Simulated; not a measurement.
All-electron atom: Ni in [Ar] 3d8 4s2 (the NIST ground configuration). All-electron calculation, scalar-relativistic Kohn-Sham, r2SCAN, spin-polarised, spherical densities, finite nucleus; open shells are filled with parallel spins first; meta-GGA in the generalised Kohn-Sham scheme; Fermi nuclear charge, rms radius 3.7757 fm. Program: a radial shooting solver on a logarithmic mesh with Libxc functionals.

Local quantities along the radius. ELF = 1/(1 + alpha^2) is the electron localisation function; alpha = (tau - tau_W)/tau_unif compares the Pauli kinetic energy density with that of the uniform gas (summed over spins). tau is taken from the large components.

r (bohr)    ELF    alpha
0.002356  1.000  0.01699
0.003093  1.000  0.01750
0.00406   1.000  0.01848
0.005329  1.000  0.02009
0.006994  0.999  0.02263
0.009254  0.999  0.02679
0.01215   0.999  0.03343
0.01594   0.998  0.04484
0.02093   0.996  0.06600
0.02747   0.988   0.1091
0.03606   0.959   0.2071
0.04733   0.833   0.4478
0.06212   0.506   0.9889
0.08154   0.286    1.581
0.107     0.386    1.262
0.1416    0.685   0.6776
0.1859    0.816   0.4754
0.244     0.722   0.6212
0.3202    0.289    1.569
0.4203    0.234    1.807
0.5517    0.635   0.7583
0.7242    0.775   0.5387
0.9506    0.684   0.6795
1.248     0.402    1.221
1.638     0.193    2.043
2.15      0.243    1.765
2.844     0.510   0.9801
3.733     0.716   0.6297
4.9       0.761   0.5610
6.432     0.626   0.7729
8.443     0.224    1.860

On this mesh the ELF has minima near r = 0.082, 0.37, 1.9 bohr, which separate the shells, and maxima near 0.19 (0.82), 0.72 (0.78), 4.9 (0.76).

Time and hardware: the run behind this took 0.24 s (wall time) on one thread (processor not recorded).
